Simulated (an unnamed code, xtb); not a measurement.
PBE against B3LYP (VWN5) for In(Me)2(Et), multiplicity 1. Each level is taken at its own relaxed geometries (xtb for GFN2-xTB; the unnamed code for the rest; where no basis is named, def2-TZVP with def2 ECPs; DFT functionals carry a dispersion term only where D3 is named).

The structure compared is the lowest at B3LYP (VWN5) among those that both levels reach and that pass the checks made (modes over 15 cm⁻¹, clear bonding, no singlet with degenerate open orbitals and, where defined, T1 under 0.022 for singlets or 0.03 for open shells and <S²> within 0.1 of the pure value). Its geometry at B3LYP (VWN5):

```xyz
16

In     0.5066     0.3795     0.1798
C      2.5581     0.6102     0.9182
H      2.9831    -0.3431     1.2317
H      2.5777     1.3030     1.7616
H      3.1857     1.0302     0.1289
C     -0.6450     2.1846    -0.2938
H     -1.6178     1.9448    -0.7221
H     -0.0895     2.8049    -0.9998
H     -0.7962     2.7706     0.6153
C     -0.3642    -1.6282    -0.0757
C     -1.7932    -1.6787    -0.6212
H     -0.3040    -2.1180     0.9012
H      0.3196    -2.1835    -0.7250
H     -1.8682    -1.2177    -1.6094
H     -2.4959    -1.1511     0.0288
H     -2.1569    -2.7076    -0.7189
```
Charge 0, spin multiplicity 1.

| quantity | GFN2-xTB | PBE | B3LYP (VWN5) | PBE − B3LYP (VWN5) |
|---|---|---|---|---|
| mean C–C bond (Å) | 1.523 | 1.530 | 1.530 | 0.000 |
| mean C–H bond (Å) | 1.091 | 1.100 | 1.093 | +0.008 |
| mean C–In bond (Å) | 2.257 | 2.193 | 2.196 | -0.003 |
| highest mode (cm⁻¹) | 2984 | 3074 | 3120 | -47 |
| harmonic zero-point energy (kcal/mol) | 81.28 | 81.80 | 83.84 | -2.04 |

The ab initio and DFT runs are restricted. Only some starts were tried; other isomers or loose complexes may lie lower. Modes are matched by rank, not by symmetry. 

B3LYP (VWN5) is itself an approximate functional, so these are differences between two approximations. Differences are taken before rounding.
Bonds are judged by distance (1.2 times the sum of covalent radii, 1.32 for bridging hydrogen, 1.5 where pieces are held stiffly; atoms across a flat four-ring of two O, N, S or halogen bridges, and doubly bridged s-block atoms, are not joined).
